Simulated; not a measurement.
Start from `C[N](C)[Hf]([F])([F])[F]` and change one atom or group to get `[CH3][Hf]([F])([F])[F]`.

PBE0-D4/def2-TZVP geometries, multiplicity 1. Each molecule was computed in one conformer, which needn't be the lowest.

Elements past krypton have def2 core potentials. Outer-core shells of Hf are correlated without core-valence functions. Spin–orbit coupling is left out.

```
                                            property  `C[N](C)[Hf]([F])([F])[F]`
                 HOMO energy (B3LYP/def2-TZVPP) / eV                       -6.80
               HOMO–LUMO gap (B3LYP/def2-TZVPP) / eV                        6.09
             HOMO–LUMO gap (ωB97M-V/def2-TZVPP) / eV                       10.03
                   HOMO energy (PBE/def2-TZVPP) / eV                       -5.70
vertical ionisation energy (CCSD(T)/def2-TZVPP) / eV                        9.07
                HOMO–LUMO gap (PBE0/def2-TZVPP) / eV                        6.62
```

Problem. Give the same properties after the change, and the shifts. (Best estimate.)

Solution. The calculation gave: 
| property | `[CH3][Hf]([F])([F])[F]` | shift |
| --- | --- | --- |
| HOMO energy (B3LYP/def2-TZVPP) / eV | -8.28 | -1.48 |
| HOMO–LUMO gap (B3LYP/def2-TZVPP) / eV | 7.39 | 1.30 |
| HOMO–LUMO gap (ωB97M-V/def2-TZVPP) / eV | 11.36 | 1.33 |
| HOMO energy (PBE/def2-TZVPP) / eV | -7.15 | -1.45 |
| vertical ionisation energy (CCSD(T)/def2-TZVPP) / eV | 10.82 | 1.75 |
| HOMO–LUMO gap (PBE0/def2-TZVPP) / eV | 7.90 | 1.28 |

With PBE0 the HOMO falls by 1.51 eV and the LUMO falls by 0.21 eV, so the gap widens by about 1.30 eV. PBE moves the HOMO by -1.45 eV and ωB97M-V by -1.50 eV.

B3LYP here is the variant with VWN-RPA as its local correlation; programs differ in this.

Positive LUMOs are unbound, so they and the gaps depend on the basis.

Wall times of runs on species here (8 to 13 atoms): PBE0-D4/def2-TZVPP single point (2 runs), 1.9 to 3.8 s each on 2 to 4 threads, plus one NVIDIA H100 GPU for one of the runs; PBE0-D4/def2-TZVP vibrational analysis (2 runs), 71 s to 3.4 min each on 2 to 4 threads, plus one NVIDIA H100 GPU for one of the runs. They ran on AMD EPYC 7R13 or Arm Neoverse V2. The hosts and some GPUs were shared with other jobs. The program was a development build.
